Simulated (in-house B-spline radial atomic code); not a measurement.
## Ionising No VIII (No7+) with different functionals

Computed with a B-spline radial code for spherical atoms: four-component Dirac-Coulomb Hamiltonian, Fermi nucleus of rms radius 5.89892 fm, spin-restricted, spherical fractional occupations for the functionals, and exact exchange of hybrids averaged over the configuration. The ionisation energy is the difference of two self-consistent energies, [Rn] 5f9 → [Rn] 5f8, without Breit or QED terms; ε is the level of the shell that loses the electron (mean over j). The electron is taken from both j subshells in proportion to 2j + 1, so the result is a j average, not the step between ground levels.

```
   method                    rung  ΔSCF (eV)  -ε(5f) (eV)
     PBE0           global hybrid          ?            ?
    B3LYP           global hybrid     122.68       114.63
    HSE06  range-separated hybrid          ?            ?
CAM-B3LYP  range-separated hybrid     122.59       116.59
```

(1) What does HSE06 give?

(2) What does PBE0 give?

(3) Among the functionals, which spreads more, the ΔSCF values or the orbital energies?

(4) How do they compare with the NIST value?

Results:

(1) ΔSCF 122.71 eV, and -ε(5f) = 114.90 eV.

(2) ΔSCF 122.76 eV, and -ε(5f) = 115.37 eV.

(3) The orbital energies: ΔSCF values span about 0.17 eV and the orbital energies 1.96 eV; here energy differences depend much less on the functional than eigenvalues do.

(4) NIST lists 119 eV ± 2.1 (tabulated theory, ground level to ground level). Errors run from +3.59 to +3.76 eV; all lie within about twice that uncertainty, so the table can't rank the methods.

Cost: 4 timed runs behind this took 4.8 to 18 s of wall time each, on one thread (processor not recorded).
